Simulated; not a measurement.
Re V, configuration [Kr] 4d10 4f14 5s1.5 5p6 5d3 6p0.5 (fractional occupations, a model configuration). Calculated with a radial shooting solver on a logarithmic mesh with Libxc functionals: scalar-relativistic Kohn-Sham, BLYP, spin-polarised, spherical densities, finite nucleus; open shells are filled with parallel spins first (spin-orbit coupling, left out, can overturn this in heavy ions); Fermi nuclear charge, rms radius 5.3698 fm.

Local quantities along the radius. ELF = 1/(1 + alpha^2) is the electron localisation function; alpha = (tau - tau_W)/tau_unif compares the Pauli kinetic energy density with that of the uniform gas (summed over spins). tau is taken from the large components.

```
   r/bohr * ELF (the largest magnitude, 0.999, reaches the edge; | marks zero)
  0.00191 |                                                      *
 0.002589 |                                                      *
  0.00348 |                                                      *
 0.004717 |                                                      *
 0.006342 |                                                      *
 0.008595 |                                                     *
  0.01156 |                                                  *
  0.01566 |                                        *
  0.02122 |                      *
  0.02853 |                  *
  0.03867 |                              *
  0.05199 |                                        *
  0.07047 |                                 *
  0.09474 |                  *
   0.1284 |                            *
   0.1726 |                                       *
    0.234 |                      *
   0.3145 |                   *
   0.4263 |                                      *
   0.5731 |                                *
   0.7768 |                 *
    1.044 |                           *
    1.415 |                               *
    1.903 |               *
    2.579 |      *
    3.467 |   *
    4.699 |*
    6.318 *
```

On this mesh the ELF has minima near r = 0.025, 0.095, 0.27, 0.78 bohr, which separate the shells, and maxima near 0.052 (0.74), 0.17 (0.72), 0.43 (0.71), 1.2 (0.60).

Self-consistent cycle (total energy in hartree, residual of the potential): 1: -16646.84805, 2e+01; 2: -16677.59049, 1e+01; 3: -16685.00243, 1e+00; 4: -16684.92131, 2e+00; 5: -16685.26016, 2e-01; 6: -16685.26905, 6e-02; 7: -16685.26922, 4e-02; 8: -16685.26943, 5e-03; 9: -16685.26945, 2e-04; 10: -16685.26945, 2e-05; 11: -16685.26945, 2e-05; 12: -16685.26945, 1e-05; 13: -16685.26945, 3e-08; 14: -16685.26945, 2e-08; 15: -16685.26945, 1e-08.

The run behind this took 0.3 s of wall time on one thread (processor not recorded).
